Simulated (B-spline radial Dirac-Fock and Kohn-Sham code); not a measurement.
## How the binding energies of Pu²⁶⁺ add up

System: Pu²⁶⁺, [Xe] 4f14; nuclear rms radius 5.8948 fm (A = 244).

Input of the calculation (task.json; shells as n, l, electrons):

```json
{"items": [{
  "Z": 94,
  "q": 26,
  "cfg": [[1, 0, 2], [2, 0, 2], [2, 1, 6], [3, 0, 2], [3, 1, 6], [3, 2, 10], [4, 0, 2], [4, 1, 6], [4, 2, 10], [4, 3, 14], [5, 0, 2], [5, 1, 6]],
  "A": 244,
  "rrms": 5.8948,
  "do": ["binding"]
}]}
```

Run with: `python xray_run.py task.json out`

Level of theory: relaxed Dirac-Fock hole states (ΔSCF) with Breit and QED corrections and a finite nucleus; a radial finite-basis atomic code. The model has no electron correlation. Energies are counted from the vacuum level.

All terms are in eV, carry their sign (relaxation lowers the binding energy) and add up to the binding energy; ⟨r⟩ is the mean radius of the orbital in the initial state.

```tsv
subshell	−ε (Koopmans)	relaxation	Gaunt	retardation	self-energy	vacuum polarisation	binding energy	⟨r⟩ (bohr)
K (1s)	123370.1	-92.71	-573.75	55.76	-372.66	95.97	122482.7	0.013
L1 (2s)	23974.7	-50.36	-70.72	5.56	-61.82	15.40	23812.7	0.055
L2 (2p1/2)	23134.9	-56.25	-118.66	11.10	-6.05	1.95	22967.0	0.044
L3 (2p3/2)	18868.1	-49.85	-74.44	17.89	-5.71	-0.45	18755.5	0.055
M1 (3s)	6674.8	-23.84	-14.39	1.17	-14.55	3.62	6626.8	0.142
M2 (3p1/2)	6293.6	-25.41	-23.97	1.86	-1.80	0.51	6244.8	0.134
M3 (3p3/2)	5293.0	-22.05	-14.63	3.70	-1.53	-0.14	5258.4	0.152
M4 (3d3/2)	4695.7	-25.62	-10.89	1.10	0.91	-0.16	4661.1	0.131
M5 (3d5/2)	4496.5	-24.52	-7.74	1.20	0.41	-0.15	4465.7	0.137
N1 (4s)	2243.8	-6.56	-3.62	0.32	-3.93	0.99	2231.0	0.307
N2 (4p1/2)	2069.0	-6.74	-5.98	0.47	-0.41	0.13	2056.5	0.305
N3 (4p3/2)	1799.2	-5.29	-3.41	0.95	-0.35	-0.05	1791.1	0.340
N4 (4d3/2)	1520.0	-5.68	-2.11	0.20	0.28	-0.05	1512.6	0.336
N5 (4d5/2)	1470.0	-5.26	-1.34	0.23	0.15	-0.05	1463.7	0.346
N6 (4f5/2)	1105.5	-6.10	-0.28	-0.04	0.25	-0.04	1099.3	0.330
N7 (4f7/2)	1092.3	-5.87	0.07	-0.03	0.20	-0.04	1086.6	0.335
O1 (5s)	966.7	-0.76	-1.09	0.10	-1.14	0.29	964.0	0.609
O2 (5p1/2)	887.3	-0.79	-1.68	0.13	-0.11	0.04	884.9	0.623
O3 (5p3/2)	809.3	-0.59	-0.98	0.29	-0.09	-0.02	807.9	0.679
```

For the deepest level, K (1s), the Breit terms make up -0.423 % of the binding energy, QED -0.226 % and orbital relaxation -0.076 %.

Spin-orbit splittings: 2p 4211.5 eV, 3p 986.5 eV, 3d 195.4 eV, 4p 265.4 eV, 4d 48.93 eV, 4f 12.74 eV, 5p 76.93 eV.

Going to the tabulated ground configuration of the next ion removes an electron from O3 (5p3/2), computed at 807.9 eV. NIST lists 820 ± 40 eV as the ionisation energy of this species (theoretical), +12.07 eV from the computed value, within the stated uncertainty.
